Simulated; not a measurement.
Reactions of H5NSSi (`N[SiH2]S`).

Isolated molecules relaxed with PBE0-D4/def2-TZVP; ΔE leaves out vibrations. CCSD(T)/CBS adds triple-zeta CCSD(T) − MP2 to the extrapolated MP2 energy (def2 sets, frozen cores). This one scheme is used for every species, atoms too. Functionals use def2-TZVPP. B3LYP here is the variant with VWN-RPA as its local correlation; programs differ in this. Open shells (•) are unrestricted, without spin–orbit coupling. Spin–orbit coupling would lower the free atoms: a little for Cl. Elements past krypton have def2 core potentials. For Sn outer-core shells are correlated without core-valence functions, so the limit isn't a true one: a few kJ/mol of doubt a bond, and 10 to 20 or more in all where bonds break to atoms. One conformer a species, not always the lowest. Close contacts that the SMILES don't draw, and that count in the energies: S···Al 2.50 Å in `N[SiH2][AlH][SiH2]S`.

| reaction | CCSD(T)/CBS(def2) (kJ/mol) |
| --- | --- |
| `N[SiH2]S` + `C=N` → `C=N[SiH2]S` + NH₃ | ? |
| `N[SiH2]S` + `N[SiH3]` → `[SiH3]N[SiH2]S` + NH₃ | -18 |
| `N[SiH2]S` + `BNC` → `BN(C)[SiH2]N` + H₂S | 15 |
| `N[SiH2]S` + `[AlH2][SiH2]S` → `N[SiH2][AlH][SiH2]S` + H₂S | 49 |
| `N[SiH2]S` + `N[SiH](O)F` → `N[SiH2]O[SiH](N)F` + H₂S | -64 |
| `N[SiH2]S` + `C[O][SnH2][OH]` → `C[SiH](N)S` + `[OH][SnH2][OH]` | ? |
| `N[SiH2]S` + `N[SiH](N)Cl` → `N[SiH2]N[SiH](N)Cl` + H₂S | -12 |
| `N[SiH2]S` + `N[Si](O)(F)F` → `N[SiH2]O[Si](N)(F)F` + H₂S | ? |
| `N[SiH2]S` + CH₃OH → `CO[SiH2]S` + NH₃ | -43 |
| `N[SiH2]S` + Cl• → `N[SiH2][S]`• + HCl | -52 |

(1) Fill in the missing values. (An estimate is asked.)

Largest T1 diagnostic: 0.017, for `N[SiH2][S]`•.

## Answers

(1) The program gave: `N[SiH2]S` + `C=N` → `C=N[SiH2]S` + NH₃: +11.5 kJ/mol; `N[SiH2]S` + `C[O][SnH2][OH]` → `C[SiH](N)S` + `[OH][SnH2][OH]`: -115.6 kJ/mol; `N[SiH2]S` + `N[Si](O)(F)F` → `N[SiH2]O[Si](N)(F)F` + H₂S: -65.0 kJ/mol.

Wall times of runs on species here (2 to 14 atoms): PBE0-D4/def2-TZVPP single point (24 runs), 0.2 to 13 s each on 2 to 4 threads, plus one NVIDIA H100 GPU for 3 of the runs; PBE0-D4/def2-TZVP vibrational analysis (17 runs), 1.5 s to 3.9 min each on 2 to 4 threads, plus one NVIDIA H100 GPU for one of the runs. They ran on various AMD EPYC, Arm Neoverse and Intel Xeon processors (where recorded). Some hosts and some GPUs were shared with other jobs. The program was a development build.
